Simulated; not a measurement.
Reactions of `[Cl][Ga]([Cl])[SeH]`.

Calculated with an electronic-structure code (gas phase, PBE0-D4/def2-TZVP geometries, no zero-point term in ΔE). CCSD(T)/CBS is the MP2 limit (def2-TZVPP, def2-QZVPP) plus CCSD(T) − MP2 in def2-TZVPP, frozen cores. This one scheme is used for every species. def2 core potentials past Kr. For Br, Ga, Ge, I, Se, Sn outer-core shells are correlated without core-valence functions, which leaves a few kJ/mol of doubt a bond. Scalar relativity is left out up to krypton. One conformer a species, not always the lowest.

```tsv
reaction	CCSD/CBS(def2) (kJ/mol)	CCSD(T)/CBS(def2) (kJ/mol)
`[Cl][Ga]([Cl])[SeH]` + `[F][SnH]([F])[F]` → `[Cl][GaH][Cl]` + `[F][Sn]([F])([F])[SeH]`	25	24
`[Cl][Ga]([Cl])[SeH]` + `FCO[SiH3]` → `FCO[SiH2][SeH]` + `[Cl][GaH][Cl]`	29	29
`[Cl][Ga]([Cl])[SeH]` + `O=C=[N][Al]([Cl])[Cl]` → `[Cl][Al]([Cl])[SeH]` + `O=C=[N][Ga]([Cl])[Cl]`	52	51
`[Cl][Ga]([Cl])[SeH]` + `[OH][AlH][SiH2]O` → `[OH][AlH][SiH2][SeH]` + `[OH][Ga]([Cl])[Cl]`	56	54
`[Cl][Ga]([Cl])[SeH]` + `[F][GaH][I]` → `[Cl][Ga]([Cl])[I]` + `[F][GaH][SeH]`	5	4
`[Cl][Ga]([Cl])[SeH]` + `N=C(N)[SiH2]Cl` → `N=C([SeH])[SiH2]Cl` + `[NH2][Ga]([Cl])[Cl]`	73	70
`[Cl][Ga]([Cl])[SeH]` + `B[CH2][GeH3]` → `B[CH2][GeH2][SeH]` + `[Cl][GaH][Cl]`	42	42
`[Cl][Ga]([Cl])[SeH]` + `N[SiH](O)Br` → `[OH][Ga]([Cl])[Cl]` + `N[SiH]([SeH])Br`	96	94
`[Cl][Ga]([Cl])[SeH]` + HBr → `[Cl][Ga]([Cl])[Br]` + H₂Se	-14	-12
`[Cl][Ga]([Cl])[SeH]` + `BCl` → `ClB[SeH]` + `[Cl][GaH][Cl]`	26	24
```

Largest T1 diagnostic: 0.015, for `[F][SnH]([F])[F]`.

Wall-clock times of runs on species here (2 to 11 atoms): PBE0-D4/def2-TZVPP single point (27 runs), 0.5 to 8 s each on 2 to 4 threads; CCSD(T)/def2-TZVPP single point (27 runs), 0.89 s to 4.7 min each on 2 to 4 threads, plus one NVIDIA H100 GPU for one of the runs. They ran on various AMD EPYC, Arm Neoverse and Intel Xeon processors (where recorded). Some hosts and some GPUs were shared, so the times are rough. The program was a development build.
